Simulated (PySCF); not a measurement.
1-fluorosilolane (C4H9FSi), SMILES C1C[SiH](F)CC1. Atoms are numbered in the order given.

```xyz
15

F     -0.6349     1.8910    -0.8734
Si    -0.2816     0.8798     0.3667
C      1.4384     0.1309     0.1757
C      1.1447    -1.2625    -0.4283
C     -0.1307    -1.8231     0.2315
C     -1.2373    -0.7406     0.1914
H     -0.5130     1.6637     1.6103
H      1.8969     0.0251     1.1756
H      2.1296     0.7322    -0.4345
H      1.9946    -1.9542    -0.3083
H      0.9730    -1.1608    -1.5148
H      0.0952    -2.0762     1.2829
H     -0.4539    -2.7593    -0.2521
H     -1.7316    -0.7284    -0.7963
H     -2.0251    -0.9059     0.9418
```

The structure is a stationary point at B3LYP-D3(BJ)/def2-SVP. One conformer was computed; it need not be the lowest.

Two levels are set side by side: PBE/pcSseg-1 (PySCF) and PBE0/pcSseg-1 (PySCF). GIAO shifts against CFCl3 (¹⁹F), TMS (²⁹Si), TMS (¹H), TMS (¹³C) at the same level; non-relativistic, no solvent, atoms listed together averaged. Differences are taken from unrounded values.

```
quantity                  PBE0     PBE  PBE minus PBE0
----------------------  ------  ------  --------------
δ(¹⁹F) of F1 (ppm)      -204.0  -222.8           -18.8
δ(²⁹Si) of Si2 (ppm)      46.6    49.2             2.6
δ(¹³C) of C3, C6 (ppm)    17.2    19.2             2.0
δ(¹³C) of C4, C5 (ppm)    30.9    33.0             2.1
δ(¹H) of H7 (ppm)         5.67    5.94            0.27
```

Rough cost on one machine, each run with all the roots and properties that it gave: PBE0 against PBE within a factor of 2.
